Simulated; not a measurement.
Reactions of C₃H₅FOSi, SMILES `C#C[SiH](F)OC`.

Gas-phase electronic energies from the program, PBE0-D4/def2-TZVP geometries. CCSD(T)/CBS adds triple-zeta CCSD(T) − MP2 to the extrapolated MP2 energy (def2 sets, frozen cores). This one scheme is used for every species, atoms too. DFT in def2-TZVPP. No spin–orbit coupling; open shells (•) take unrestricted orbitals. Spin–orbit coupling would lower the free atoms: a little for C, F, O, Si. Elements past krypton have def2 core potentials. Bonds to In are less sure, by a few kJ/mol each and by 10 to 20 or more in all where they break to atoms, as the def2 sets lack core-valence functions. One conformer a species, not always the lowest.

| reaction | CCSD(T)/CBS(def2) (eV) |
| --- | --- |
| `C#C[SiH](F)OC` + CH₄ → `C#C[SiH](C)OC` + H–F | ? |
| `C#C[SiH](F)OC` + `O[SiH2]F` → `CO[SiH](F)O[SiH2]F` + acetylene | -0.95 |
| `C#C[SiH](F)OC` → 3 C• + F• + 5 H• + O• + Si• | 48.14 |
| `C#C[SiH](F)OC` → acetylene + `CO[Si]F` | 1.86 |
| `C#C[SiH](F)OC` + `[SiH3]O[CH]([SiH3])[InH2]` → `C#C[C]([SiH3])([InH2])O[SiH3]` + `CO[SiH2]F` | 0.51 |
| `C#C[SiH](F)OC` + CH₃NH₂ → `CN[SiH](F)OC` + acetylene | -0.33 |
| `C#C[SiH](F)OC` + NH₃ → `CO[SiH](N)F` + acetylene | -0.28 |
| `C#C[SiH](F)OC` → `C[O]`• + `C#C[SiH]F`• | ? |
| `C#C[SiH](F)OC` → `C#C[SiH](O)F` + `[CH2]` (triplet) | ? |
| `C#C[SiH](F)OC` + HCl → `C#C[SiH](Cl)OC` + H–F | 0.46 |

Problem. Fill in the missing values. (An estimate is asked.)

Solution. The calculation gave: `C#C[SiH](F)OC` + CH₄ → `C#C[SiH](C)OC` + H–F: +1.56 eV; `C#C[SiH](F)OC` → `C[O]`• + `C#C[SiH]F`•: +5.57 eV; `C#C[SiH](F)OC` → `C#C[SiH](O)F` + `[CH2]` (triplet): +3.94 eV.

Largest T1 diagnostic: 0.024, for `C#C[SiH]F`•.

Wall times of runs on species here (2 to 16 atoms): PBE0-D4/def2-TZVPP single point (21 runs), 0.15 to 14 s each on 2 to 4 threads, plus one NVIDIA H100 GPU for 6 of the runs; PBE0-D4/def2-TZVP vibrational analysis (19 runs), 1.2 s to 3.2 min each on 2 to 4 threads, plus one NVIDIA H100 GPU for 3 of the runs. They ran on AMD EPYC 7R13 or Arm Neoverse V1 (where recorded). Some hosts and some GPUs were shared with other jobs. The program was a development build.
